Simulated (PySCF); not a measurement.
C2H3F2, SMILES [CH2]C(F)F, multiplicity 2. Atoms are numbered in the order given.

```xyz
7

C      1.3511    -0.2981     0.2356
C     -0.1200    -0.1370     0.3011
F     -0.7215    -0.7390    -0.7768
F     -0.4533     1.1820     0.2554
H      1.9263     0.3911    -0.3869
H      1.8259    -1.1900     0.6479
H     -0.5660    -0.5771     1.2115
```
Charge 0, spin multiplicity 2.

Coordinates come from a B3LYP-D3(BJ)/def2-SVP optimisation. The isomer is the one that the SMILES or the coordinates give; other isomers of the formula were not compared.

Two levels are set side by side: PBE/pcH-1 (PySCF) and PBE0/pcH-1 (PySCF). Contact hyperfine couplings, same geometry. Differences are taken from unrounded values.

```json
[
 {"quantity": "A(iso) of 13C, atom C1 (MHz)", "PBE0": "104.4", "PBE": "89.6", "PBE minus PBE0": "-14.8"},
 {"quantity": "A(iso) of 13C, atom C2 (MHz)", "PBE0": "-31.8", "PBE": "-25.0", "PBE minus PBE0": "6.8"},
 {"quantity": "A(iso) of 19F, atom F3 (MHz)", "PBE0": "234.0", "PBE": "228.3", "PBE minus PBE0": "-5.7"},
 {"quantity": "A(iso) of 19F, atom F4 (MHz)", "PBE0": "24.4", "PBE": "19.3", "PBE minus PBE0": "-5.1"},
 {"quantity": "A(iso) of 1H, atom H5 (MHz)", "PBE0": "-70.0", "PBE": "-60.8", "PBE minus PBE0": "9.2"},
 {"quantity": "A(iso) of 1H, atom H6 (MHz)", "PBE0": "-71.5", "PBE": "-62.0", "PBE minus PBE0": "9.5"},
 {"quantity": "A(iso) of 1H, atom H7 (MHz)", "PBE0": "15.7", "PBE": "15.6", "PBE minus PBE0": "-0.1"}
]
```

Rough cost on one machine, each run with all the roots and properties that it gave: PBE0 against PBE within a factor of 2.
